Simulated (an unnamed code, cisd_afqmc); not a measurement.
Species: AlOH₅, charge 0, singlet. AlOH5 (SMILES O.[AlH3]).
B3LYP-D3(BJ)/def2-TZVP minimum from the unnamed code:
```xyz
7

Al    -0.7078     0.3374    -0.0965
H     -0.7363     0.9717     1.3676
H     -0.2318     1.2658    -1.3041
H     -1.7039    -0.8543    -0.4158
O      1.0843    -0.6184     0.1367
H      1.4553    -0.4948     1.0200
H      1.7435    -0.3268    -0.5063
```

Total energies in cc-pV(D+d)Z, 14 correlated electrons, 6 frozen orbitals. UHF or UKS for unpaired electrons; spin-orbit terms are left out. Cores are frozen in correlated methods. No relativity. AFQMC/CISD: phaseless, guided by CISD from CCSD amplitudes; bars are statistical, one sigma. Outlying blocks are dropped, and bars are widened where a walk drifts. Over all cases where full CI ran beside it in this data, AFQMC minus full CI had a median of +0.1 mEh and passed +0.4 mEh in a tenth of the cases.

| method | program | energy (Eh) | minus CCSDT(Q) (mEh) |
|---|---|---|---|
| HF | unnamed code | -319.69680 | 323.80 |
| MP2 | unnamed code | -319.98260 | 38.00 |
| CCSD | unnamed code | -320.01452 | 6.08 |
| CCSD(T) | unnamed code | -320.01953 | 1.07 |
| CCSDT(Q) | unnamed code | -320.02060 | 0.00 |
| AFQMC/CISD | cisd_afqmc | -320.0202 ± 0.0004 | 0.4 ± 0.4 |

Rough core times of the unnamed code's runs on a shared machine: CCSD(T) under 20 s, CCSDT(Q) 70 s.
